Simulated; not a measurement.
Results at the PBE0-D4/def2-TZVP geometry: LUMO energy (ωB97M-V/def2-TZVPP) 0.71 eV; HOMO energy (PBE/def2-TZVPP) -5.32 eV; HOMO energy (PBE0/def2-TZVPP) -6.38 eV.

Each molecule was computed in one conformer, which needn't be the lowest.

(1) Which molecule gave them?
A. `NC([TeH])[SiH2]F`
B. `OC1CCS1`
C. `C=N[Si](N)(N)F`
D. `N=[CH][AlH][F]`

## Answers

(1) A. The others give `OC1CCS1`: 1.90, -5.32, -6.56; `C=N[Si](N)(N)F`: 1.46, -5.50, -6.96; `N=[CH][AlH][F]`: -0.21, -5.68, -7.06.

Wall time of a run on species here: PBE0-D4/def2-TZVP vibrational analysis, 2.8 min. It ran on 2 threads of Intel Xeon at 2.5 GHz. Shared host; development build.
